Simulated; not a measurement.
Results of a calculation; reference values are marked as such.
Ni II, 27 electrons, occupied as [Ar] 3d9.

Level of theory: Dirac Kohn-Sham, PBE, spin-unpolarised, spherical densities, point nucleus; open shells are shared between the two j in proportion to 2j + 1; speed of light set to 685.18 atomic units (5 times the physical value, a model run) (a radial shooting solver on a logarithmic mesh with Libxc functionals).

Energy parts (eV):
| part | energy |
|---|---|
| total | -41042.040 |
| kinetic | 41038.517 |
| electron-nucleus | -97894.596 |
| Hartree | 17522.479 |
| exchange-correlation | -1708.439 |

Orbitals (lengths in bohr, moments of r in powers of bohr; r(max) is where P^2 peaks):
| orbital | occ. | eigenvalue (eV) | <r> | <r^2> | r(max) | <1/r> |
|---|---|---|---|---|---|---|
| 1s1/2 | 2 | -8128.733 | 0.05480 | 0.004026 | 0.03611 | 27.53 |
| 2s1/2 | 2 | -965.8032 | 0.2481 | 0.07259 | 0.2075 | 5.956 |
| 2p1/2 | 2 | -843.4495 | 0.2165 | 0.05745 | 0.1660 | 5.915 |
| 2p3/2 | 4 | -842.7656 | 0.2166 | 0.05751 | 0.1661 | 5.910 |
| 3s1/2 | 2 | -111.2176 | 0.7534 | 0.6565 | 0.6484 | 1.877 |
| 3p1/2 | 2 | -73.9915 | 0.7893 | 0.7373 | 0.6519 | 1.745 |
| 3p3/2 | 4 | -73.9070 | 0.7897 | 0.7381 | 0.6522 | 1.744 |
| 3d3/2 | 3.6 | -13.0500 | 1.067 | 1.567 | 0.6373 | 1.313 |
| 3d5/2 | 5.4 | -13.0411 | 1.067 | 1.568 | 0.6374 | 1.312 |
| 4s1/2 | 0 | -11.2719 | 2.714 | 8.480 | 2.241 | 0.4753 |
| 4p1/2 | 0 | -6.4001 | 3.545 | 14.59 | 2.902 | 0.3580 |
| 4p3/2 | 0 | -6.3969 | 3.547 | 14.60 | 2.903 | 0.3579 |

The highest occupied level is 3d5/2 at -13.041 eV. The density falls to 0.001 e/bohr^3 at r = 3.37 bohr.

The calculation behind this took 0.09 s of wall time on one thread (processor not recorded).
